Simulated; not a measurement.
All-electron atom: Np XLVII in [Kr] 4d10 4f1 (the NIST ground configuration). Calculated with a radial shooting solver on a logarithmic mesh with Libxc functionals: non-relativistic Kohn-Sham, PBE, spin-polarised, spherical densities, point nucleus; open shells are filled with parallel spins first (spin-orbit coupling, left out, can overturn this in heavy ions); relativity is left out, which matters for an element this heavy.

Unscreened Slater integrals over Kohn-Sham orbitals (hartree). They are taken over the spin-up orbitals.

\begin{tabular}{lr}
integral & value \\ \hline
F0(4f,4f) & 3.1133 \\
F2(4f,4f) & 1.6804 \\
F4(4f,4f) & 1.1050 \\
F6(4f,4f) & 0.81135 \\
F0(4f,4d) & 2.9201 \\
F2(4f,4d) & 1.4506 \\
F4(4f,4d) & 0.93909 \\
G1(4f,4d) & 1.4239 \\
G3(4f,4d) & 1.0019 \\
G5(4f,4d) & 0.74223 \\
F0(4f,4p) & 2.8541 \\
F2(4f,4p) & 1.4126 \\
G2(4f,4p) & 1.0297 \\
G4(4f,4p) & 0.77555 \\
F0(4f,4s) & 2.8338 \\
G3(4f,4s) & 0.85543 \\
F0(4d,4d) & 2.8107 \\
F2(4d,4d) & 1.4372 \\
F4(4d,4d) & 0.97996 \\
F0(4d,4p) & 2.7524 \\
F2(4d,4p) & 1.4099 \\
G1(4d,4p) & 1.7056 \\
G3(4d,4p) & 1.1054 \\
F0(4d,4s) & 2.7329 \\
G2(4d,4s) & 1.2967 \\
F0(4p,4p) & 2.7075 \\
F2(4p,4p) & 1.4159 \\
F0(4p,4s) & 2.6895 \\
G1(4p,4s) & 1.8099 \\
F0(4s,4s) & 2.6739 \\
\end{tabular}

Derived for the open shells (J is the average intra-shell exchange parameter used in DFT+U). 4f: F4/F2 = 0.658, F6/F2 = 0.483, J = (286 F2 + 195 F4 + 250 F6)/6435 = 0.1397 hartree.

Timing: the run behind this took 0.17 s of wall time on one thread (processor not recorded).
